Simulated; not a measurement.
**Nudged elastic band run: ClF4GeH**

The input (input.yaml):

```yaml
crystal:
  periodic: [false, false, false]
  atoms:
    - { symbol: Ge, position_ang: [-0.68616, 0.423161, -0.431859] }
    - { symbol: F, position_ang: [-0.003686, -1.09708, -0.83773] }
    - { symbol: F, position_ang: [-1.928144, 0.726912, -1.563502] }
    - { symbol: F, position_ang: [-1.384215, 0.37498, 1.120615] }
    - { symbol: F, position_ang: [0.474129, 1.661517, -0.573494] }
    - { symbol: H, position_ang: [1.666516, -1.497372, 0.691984] }
    - { symbol: Cl, position_ang: [1.861661, -0.592119, 1.593984] }
basis:
  gaussian: { orbitals: def2-SVP }
hamiltonian:
  xc: b3lyp
  dispersion: d4
neb:
  order_check: false
  images: 7
  f_tol: 0.05
  max_iterations: 60
  final_atoms:
    - { symbol: Ge, position_ang: [-0.17903225, 0.75844304, -0.04255476] }
    - { symbol: F, position_ang: [-0.16240363, -1.9415773, -0.07938652] }
    - { symbol: F, position_ang: [-0.55233471, 0.30801939, -1.64858667] }
    - { symbol: F, position_ang: [-1.37833837, 0.26581924, 1.07124555] }
    - { symbol: F, position_ang: [-0.24635492, 2.47369243, -0.03636967] }
    - { symbol: H, position_ang: [0.71689941, -2.08877824, 0.18503528] }
    - { symbol: Cl, position_ang: [1.80166547, 0.22438043, 0.55061479] }
  initial_path:
    images:
      - { positions_ang: [[-0.68616, 0.423161, -0.431859], [-0.003686, -1.09708, -0.83773], [-1.928144, 0.726912, -1.563502], [-1.384215, 0.37498, 1.120615], [0.474129, 1.661517, -0.573494], [1.666516, -1.497372, 0.691984], [1.861661, -0.592119, 1.593984]] }
      - { positions_ang: [[-0.59085844, 0.44249301, -0.3561447], [-0.04921299, -1.22391288, -0.66867371], [-1.67827217, 0.63965959, -1.60078402], [-1.42188905, 0.37402515, 1.1026419], [0.36533839, 1.79629645, -0.45924256], [1.47874994, -1.51587956, 0.5954998], [1.89624531, -0.51268276, 1.38670128]] }
      - { positions_ang: [[-0.49555687, 0.46182501, -0.28043039], [-0.09473998, -1.35074577, -0.49961742], [-1.42840033, 0.55240718, -1.63806603], [-1.4595631, 0.3730703, 1.08466881], [0.25654778, 1.93107591, -0.34499112], [1.29098389, -1.53438711, 0.49901559], [1.93082962, -0.43324652, 1.17941856]] }
      - { positions_ang: [[-0.40025531, 0.48115702, -0.20471609], [-0.14026697, -1.47757865, -0.33056112], [-1.1785285, 0.46515477, -1.67534805], [-1.49723715, 0.37211545, 1.06669571], [0.14775717, 2.06585536, -0.23073967], [1.10321783, -1.55289467, 0.40253139], [1.96541392, -0.35381028, 0.97213584]] }
      - { positions_ang: [[-0.30495375, 0.50048902, -0.12900179], [-0.18579395, -1.60441153, -0.16150483], [-0.92865666, 0.37790236, -1.71263007], [-1.5349112, 0.37116061, 1.04872262], [0.03896656, 2.20063482, -0.11648823], [0.91545177, -1.57140223, 0.30604719], [1.99999823, -0.27437405, 0.76485312]] }
      - { positions_ang: [[-0.27347337, 0.56497753, -0.10739003], [-0.17994637, -1.68870297, -0.14097526], [-0.83457617, 0.36043162, -1.69661922], [-1.49576799, 0.34482526, 1.05435335], [-0.03236381, 2.26889922, -0.09645859], [0.86581368, -1.70074623, 0.27579421], [1.95041504, -0.14968543, 0.71129354]] }
      - { positions_ang: [[-0.241993, 0.62946603, -0.08577828], [-0.17409879, -1.77299442, -0.12044568], [-0.74049569, 0.34296088, -1.68060837], [-1.45662478, 0.31848992, 1.05998408], [-0.10369418, 2.33716362, -0.07642895], [0.81617559, -1.83009023, 0.24554124], [1.90083185, -0.02499681, 0.65773396]] }
      - { positions_ang: [[-0.21051262, 0.69395454, -0.06416652], [-0.16825121, -1.85728586, -0.0999161], [-0.6464152, 0.32549014, -1.66459752], [-1.41748158, 0.29215458, 1.06561482], [-0.17502455, 2.40542802, -0.05639931], [0.7665375, -1.95943423, 0.21528826], [1.85124866, 0.09969181, 0.60417438]] }
      - { positions_ang: [[-0.17903225, 0.75844304, -0.04255476], [-0.16240363, -1.9415773, -0.07938652], [-0.55233471, 0.30801939, -1.64858667], [-1.37833837, 0.26581924, 1.07124555], [-0.24635492, 2.47369243, -0.03636967], [0.71689941, -2.08877824, 0.18503528], [1.80166547, 0.22438043, 0.55061479]] }
```

Command:

```bash
$ dft run input.yaml --threads 2 --pin off --max-ram 3072MiB --backend cpu --events-out ev --progress --plain --runs-dir out
```

Output, in part (warnings, iteration lines, the closing report on the highest movable image, with atoms numbered from 0):

```
NEB end point (image 0): max|allowed force component| = 1.810e-2 eV/Å (the criterion of neb.relax_end_points is 1.000e-2)
NEB end point (image 8): max|allowed force component| = 5.154e-3 eV/Å (the criterion of neb.relax_end_points is 1.000e-2)
NEB iter   1: max|band force component| = 4.164e0 eV/Å  barrier→ = 1.4937 eV  barrier← = 1.5622 eV  Δτ_max = 0.2000 Å  (244 SCF iters)
NEB iter   2: max|band force component| = 2.011e0 eV/Å  barrier→ = 0.9159 eV  barrier← = 0.9844 eV  Δτ_max = 0.2000 Å  (208 SCF iters)
NEB iter   3: max|band force component| = 1.475e0 eV/Å  barrier→ = 0.9251 eV  barrier← = 0.9936 eV  Δτ_max = 0.1532 Å  (207 SCF iters)
NEB iter   4: max|band force component| = 4.130e-1 eV/Å  barrier→ = 0.8796 eV  barrier← = 0.9481 eV  CI = image 4  Δτ_max = 0.1174 Å  (209 SCF iters)
NEB iter   5: max|band force component| = 3.152e-1 eV/Å  barrier→ = 0.8881 eV  barrier← = 0.9566 eV  CI = image 4  Δτ_max = 0.0773 Å  (208 SCF iters)
NEB iter   6: max|band force component| = 1.134e-1 eV/Å  barrier→ = 0.8828 eV  barrier← = 0.9513 eV  CI = image 4  Δτ_max = 0.0301 Å  (206 SCF iters)
NEB iter   7: max|band force component| = 5.800e-2 eV/Å  barrier→ = 0.8814 eV  barrier← = 0.9499 eV  CI = image 4  Δτ_max = 0.0136 Å  (210 SCF iters)
NEB iter   8: max|band force component| = 2.802e-2 eV/Å  barrier→ = 0.8810 eV  barrier← = 0.9494 eV  CI = image 4  Δτ_max = 0.0123 Å  (205 SCF iters)
NEB iter   9: max|band force component| = 5.232e-2 eV/Å  barrier→ = 0.8805 eV  barrier← = 0.9490 eV  CI = image 4  Δτ_max = 0.0232 Å  (31 SCF iters)
NEB iter  10: max|band force component| = 3.491e-2 eV/Å  barrier→ = 0.8800 eV  barrier← = 0.9485 eV  CI = image 4  Δτ_max = 0.0127 Å  (211 SCF iters)
NEB iter  11: max|band force component| = 4.436e-2 eV/Å  barrier→ = 0.8795 eV  barrier← = 0.9480 eV  CI = image 4  Δτ_max = 0.0131 Å  (31 SCF iters)
NEB iter  12: max|band force component| = 7.144e-2 eV/Å  barrier→ = 0.8790 eV  barrier← = 0.9475 eV  CI = image 4  Δτ_max = 0.0376 Å  (31 SCF iters)
NEB iter  13: max|band force component| = 2.569e-2 eV/Å  barrier→ = 0.8785 eV  barrier← = 0.9470 eV  CI = image 4  Δτ_max = 0.0146 Å  (208 SCF iters)
NEB iter  14: max|band force component| = 4.231e-2 eV/Å  barrier→ = 0.8780 eV  barrier← = 0.9465 eV  CI = image 4  Δτ_max = 0.0139 Å  (31 SCF iters)
NEB iter  15: max|band force component| = 7.217e-2 eV/Å  barrier→ = 0.8775 eV  barrier← = 0.9460 eV  CI = image 4  Δτ_max = 0.0398 Å  (31 SCF iters)
NEB iter  16: max|band force component| = 1.625e-2 eV/Å  barrier→ = 0.8771 eV  barrier← = 0.9456 eV  CI = image 4  Δτ_max = 0.0157 Å  (210 SCF iters)
NEB iter  17: max|band force component| = 3.813e-2 eV/Å  barrier→ = 0.8766 eV  barrier← = 0.9451 eV  CI = image 4  Δτ_max = 0.0223 Å  (30 SCF iters)
NEB iter  18: max|band force component| = 8.333e-2 eV/Å  barrier→ = 0.8762 eV  barrier← = 0.9446 eV  CI = image 4  Δτ_max = 0.0459 Å  (30 SCF iters)
NEB iter  19: max|band force component| = 3.100e-2 eV/Å  barrier→ = 0.8757 eV  barrier← = 0.9442 eV  CI = image 4  Δτ_max = 0.0153 Å  (375 SCF iters)
NEB iter  20: max|band force component| = 3.768e-2 eV/Å  barrier→ = 0.8754 eV  barrier← = 0.9439 eV  CI = image 4  Δτ_max = 0.0000 Å  (59 SCF iters)
Total energy: -79909.64145095 eV, -2936.6251586221 hartree
Atom 0 at    -0.350907     0.399267    -0.129634 Å, force    -0.003267    -0.003371     0.009925 eV/Å
Atom 1 at     0.199755    -1.382398    -0.611488 Å, force     0.008996     0.006862    -0.008067 eV/Å
Atom 2 at    -1.407318     0.364941    -1.485100 Å, force    -0.003279    -0.001725     0.002909 eV/Å
Atom 3 at    -1.439589     0.373653     1.191335 Å, force    -0.004235     0.004105    -0.002269 eV/Å
Atom 4 at     0.480482     1.862461    -0.467364 Å, force     0.004525    -0.005804    -0.003444 eV/Å
Atom 5 at     1.001123    -1.322128     0.219931 Å, force    -0.004044    -0.001327     0.000875 eV/Å
Atom 6 at     1.516555    -0.295798     1.282318 Å, force     0.001303     0.001261     0.000071 eV/Å
Dipole moment:     0.303520    -0.315083     0.086314 e Å
```

The forces met the threshold. The band force fell under the threshold earlier too, but the program's further tests of the path sent the band on. A vibrational analysis at the climbing image gives one clearly imaginary mode, 588i cm⁻¹: a first-order saddle point. The orbitals stay closed-shell, which can raise the energy where a bond breaks towards radicals; this wasn't checked here.

Final band (atoms are numbered from 1 in the order of the input):

| image | path coordinate (Å) | energy (eV) | Ge1–F2 (Å) | H6–Cl7 (Å) | Ge1–Cl7 (Å) |
| --- | --- | --- | --- | --- | --- |
| 0 | 0.00 | 0.00 | 1.72 | 1.29 | 3.41 |
| 1 | 0.36 | 0.04 | 1.72 | 1.29 | 3.21 |
| 2 | 0.72 | 0.21 | 1.74 | 1.31 | 2.92 |
| 3 | 1.07 | 0.56 | 1.80 | 1.36 | 2.64 |
| 4 | 1.43 | 0.88 | 1.93 | 1.56 | 2.44 |
| 5 | 2.03 | 0.53 | 2.24 | 1.98 | 2.24 |
| 6 | 2.61 | 0.23 | 2.56 | 2.18 | 2.17 |
| 7 | 3.20 | 0.01 | 2.75 | 2.35 | 2.14 |
| 8 | 3.78 | -0.07 | 2.70 | 2.58 | 2.14 |

The run took 5.3 min on 2 threads of Arm Neoverse V1, on a shared host, peak memory 0.29 GiB.
